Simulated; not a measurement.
Gas-phase electronic energies from the program, PBE0-D4/def2-TZVP geometries. CCSD(T)/CBS adds triple-zeta CCSD(T) − MP2 to the extrapolated MP2 energy (def2 sets, frozen cores). This one scheme is used for every species. DFT in def2-TZVPP. B3LYP here is the variant with VWN-RPA as its local correlation; programs differ in this. One conformer a species, not always the lowest.

Reaction (ligand exchange at a B–C bond): `BC(F)CC` + `N#CO` → `BOC#N` + `CCCF`

(1) Is it downhill or uphill in electronic energy at CCSD(T)/CBS, and by how much? (Best estimate.)

(2) What do these levels give: PBE-D4, PBE0-D4, B3LYP-D4, B2PLYP, r2SCAN, SCS-MP2/def2-QZVPP? (An estimate is asked.)

Largest T1 diagnostic among the species: 0.016.

Results:

(1) Computed: Downhill: ΔE = -32.6 kcal/mol.

(2) Computed: PBE-D4 -30.5, PBE0-D4 -30.9, B3LYP-D4 -32.8, B2PLYP -33.8, r2SCAN -31.8, SCS-MP2/def2-QZVPP -33.9 kcal/mol.

In def2-TZVPP, CCSD(T) changes the Hartree–Fock value by +2.8 kcal/mol (the triples alone add +0.2 kcal/mol) and MP2 changes it by +2.4 kcal/mol. The D4 term adds +0.8 kcal/mol with B3LYP and +0.5 kcal/mol with PBE0; it sums over pairs of atoms, weighted by their polarisabilities, and B3LYP, whose exchange is more repulsive, gets the larger term.

Wall times of runs on species here (4 to 13 atoms): PBE-D4/def2-TZVPP single point (4 runs), 1.5 to 2.7 s each; PBE0-D4/def2-TZVP vibrational analysis (3 runs), 22 to 71 s each. They ran on 2 to 4 threads of various AMD EPYC, Arm Neoverse and Intel Xeon processors. The hosts were shared, so the times are rough. The program was a development build.
